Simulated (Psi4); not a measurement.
C2H3N3, charge +1, doublet, geometry from GFN2-xTB (a state made from the parent by changing its charge; the spin is typed, not shown lowest); SCAN/6-31G in Psi4.

This input is right and runs as meant.

The Psi4 input:
```
memory 2 GB

molecule mol {
1 2
C 
N  1 1.325056
C  2 1.331248 1 109.768193
N  3 1.320826 2 106.704986 1 -0.000000
N  1 1.302791 2 106.473033 3 -0.000000
H  1 1.074508 5 126.258521 4 -180.000000
H  3 1.075685 4 128.435289 5 -180.000000
H  4 1.018151 3 131.787228 7 -0.000000
}

set basis 6-31g
set reference uks

energy('scan')
print_variables()
```

It converges to -241.68833 Eh.

Edit:
```diff
 set basis 6-31g
-set reference uks
```

**Question.** Predict the outcome of the edited job.

**Answer.** The reference was left at its restricted default for an open shell. The program stops before any SCF cycle: `Fatal Error: RHF: RHF reference is only for singlets.`.

Edit:
```diff
 set reference uks
+set docc [18, 1]
```

**Question.** What happens when this is run?

**Answer.** docc doesn't fit the electrons and irreps. The program stops before any SCF cycle: `Fatal Error: Got 19 alpha electrons, expected 18.`.

Edit:
```diff
 H  3 1.075685 4 128.435289 5 -180.000000
-H  4 1.018151 3 131.787228 7 -0.000000
+H  4 1.018151 4 131.787228 7 -0.000000
 }
```

**Question.** Predict the outcome of the edited job.

**Answer.** Row 8 names one atom for both the bond and the angle. The program stops before any SCF cycle: `Fatal Error: Atom used multiple times on line`.

Edit:
```diff
 set reference uks
+set maxiter 2
```

**Question.** What happens when this is run?

**Answer.** maxiter is too small. The run doesn't converge: `Could not converge SCF iterations in 2 iterations.`.
